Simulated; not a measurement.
The same redistribution along the group B, Al, Ga, In.

Gas-phase electronic energies from the program, PBE0-D4/def2-TZVP geometries. CCSD(T)/CBS adds triple-zeta CCSD(T) − MP2 to the extrapolated MP2 energy (def2 sets, frozen cores). This one scheme is used for every species. Elements past krypton have def2 core potentials. For Cd, Ga, In outer-core shells are correlated without core-valence functions, which leaves a few kJ/mol of doubt a bond. Scalar relativity is left out up to krypton. One conformer a species, not always the lowest.

| reaction | CCSD(T)/CBS(def2) (eV) |
| --- | --- |
| `NBN` + `CC(C)[O][Cd][OH]` → `NBO` + `CC(C)[O][Cd][NH2]` | -0.16 |
| `[NH2][AlH][NH2]` + `CC(C)[O][Cd][OH]` → `[NH2][AlH][OH]` + `CC(C)[O][Cd][NH2]` | ? |
| `[NH2][GaH][NH2]` + `CC(C)[O][Cd][OH]` → `[NH2][GaH][OH]` + `CC(C)[O][Cd][NH2]` | -0.10 |
| `[NH2][InH][NH2]` + `CC(C)[O][Cd][OH]` → `[NH2][InH][OH]` + `CC(C)[O][Cd][NH2]` | -0.13 |

Problem. Fill in the missing values. (Estimate.)

Solution. The program gave: `[NH2][AlH][NH2]` + `CC(C)[O][Cd][OH]` → `[NH2][AlH][OH]` + `CC(C)[O][Cd][NH2]`: -0.40 eV.

Largest T1 diagnostic: 0.016, for `[NH2][InH][OH]`.

Wall times of runs on species here: PBE0-D4/def2-TZVP vibrational analysis (10 runs), 34 s to 2.6 min each. They ran on 2 to 4 threads of AMD EPYC 7R13 or Intel Xeon Platinum 8259CL (where recorded), plus one NVIDIA H100 GPU for 2 of the runs. Some shared hosts and GPUs; development build.
